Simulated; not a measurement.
Input (wB97X/def2-TZVPD) for singlet ZnBr₂ at a fixed bent geometry (the ground-state molecule is linear):

Input:
```yaml
crystal:
  periodic: [false, false, false]
  atoms:
    - {symbol: Zn, position_ang: [-0.87174467, -0.03615657, 0.06869628]}
    - {symbol: Br, position_ang: [0.19900499, 1.69683935, -1.36015227]}
    - {symbol: Br, position_ang: [0.54820473, -1.66584801, 1.30126975]}
basis:
  gaussian:
    orbitals: def2-TZVPD
hamiltonian:
  xc: {name: wB97X}
```

End of the output:

```
integrals: 0.16 GiB planned
1420 factors; their error is unknown
integrals: 0.19 GiB planned
233 factors; integrals over basis functions are off by at most 1.3e-4 eV
mean field: 1.33 GiB planned
mean field evaluation 1: about -188514.7147 eV, gradient 3.1e1 eV
mean field evaluation 2: about -188514.6681 eV, gradient 4.9e1 eV
mean field evaluation 4: about -188516.7582 eV, gradient 1.4e0 eV
mean field evaluation 8: about -188516.7646 eV, gradient 5.1e-2 eV
mean field evaluation 16: about -188517.2142 eV, gradient 8.6e-5 eV
mean field -188517.21417443 eV, -6927.8798393529 hartree, gradient 8.6e-5 eV, S^2 0.000000; 0 other end points of the search recorded, 0 dependent functions left out
reference -188517.21413092 eV, -6927.8798377540 hartree; 50, 50 occupied and 115, 115 virtual orbitals, 1420 factors
Total energy: -188517.21413092 eV, -6927.8798377540 hartree
```
